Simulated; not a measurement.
Reactions of C6H4F6MgO2, SMILES `[CH3][Mg-]1[O]C(C(F)(F)F)=CC(C(F)(F)F)=[O+]1`.

Calculated with an electronic-structure code (gas phase, PBE0-D4/def2-TZVP geometries, no zero-point term in ΔE). CCSD(T)/CBS adds triple-zeta CCSD(T) − MP2 to the extrapolated MP2 energy (def2 sets, frozen cores). This one scheme is used for every species. DFT in def2-TZVPP. def2 core potentials past Kr. For Mg, Sn outer-core shells are correlated without core-valence functions, which leaves a few kJ/mol of doubt a bond. Scalar relativity is left out up to krypton. Each species was taken in one conformer, which may not be the lowest.

| reaction | PBE0-D4 (eV) | MP2/CBS(def2) (eV) | ωB97M-V (eV) | CCSD(T)/def2-SVP (eV) | CCSD(T)/CBS(def2) (eV) |
| --- | --- | --- | --- | --- | --- |
| `[CH3][Mg-]1[O]C(C(F)(F)F)=CC(C(F)(F)F)=[O+]1` + `FB(F)Cl` → `[CH3][Mg][F]` + `F[B-]1(Cl)OC(C(F)(F)F)=CC(C(F)(F)F)=[O+]1` | 0.85 | 0.87 | 0.87 | 1.08 | 0.93 |
| `[CH3][Mg-]1[O]C(C(F)(F)F)=CC(C(F)(F)F)=[O+]1` + `[OH][Sn][OH]` → `[CH3][Mg][OH]` + `[OH][Sn-]1[O]C(C(F)(F)F)=CC(C(F)(F)F)=[O+]1` | 0.72 | 0.64 | 0.69 | 0.71 | 0.69 |
| `[CH3][Mg-]1[O]C(C(F)(F)F)=CC(C(F)(F)F)=[O+]1` + `[F][Zn][Cl]` → `[CH3][Mg][Cl]` + `[F][Zn-]1[O]C(C(F)(F)F)=CC(C(F)(F)F)=[O+]1` | 0.65 | 0.70 | 0.64 | 0.37 | 0.66 |
| `[CH3][Mg-]1[O]C(C(F)(F)F)=CC(C(F)(F)F)=[O+]1` + `[CH3][Al]([CH3])[F]` → `[CH3][Mg][CH3]` + `[CH3][Al-]1([F])[O]C(C(F)(F)F)=CC(C(F)(F)F)=[O+]1` | 0.26 | 0.31 | 0.24 | 0.41 | 0.29 |
| `[CH3][Mg-]1[O]C(C(F)(F)F)=CC(C(F)(F)F)=[O+]1` + `[OH][Al]([F])[Cl]` → `FC(F)(F)C1=CC(C(F)(F)F)=[O+][Al-]([F])([Cl])[O]1` + `[CH3][Mg][OH]` | 0.22 | 0.27 | 0.20 | 0.30 | 0.27 |

Largest T1 diagnostic: 0.018, for `[OH][Sn][OH]`.

Wall-clock times of runs on species here (3 to 20 atoms): PBE0-D4/def2-TZVPP single point (15 runs), 0.7 to 6.5 s each on 2 to 11 threads, plus one NVIDIA H100 GPU for 6 of the runs; PBE0-D4/def2-TZVP vibrational analysis (10 runs), 12 s to 2.5 min each on 2 to 11 threads, plus one NVIDIA H100 GPU for one of the runs. They ran on various AMD EPYC, Arm Neoverse and Intel Xeon processors (where recorded). Some hosts were shared, and the program was a development build.
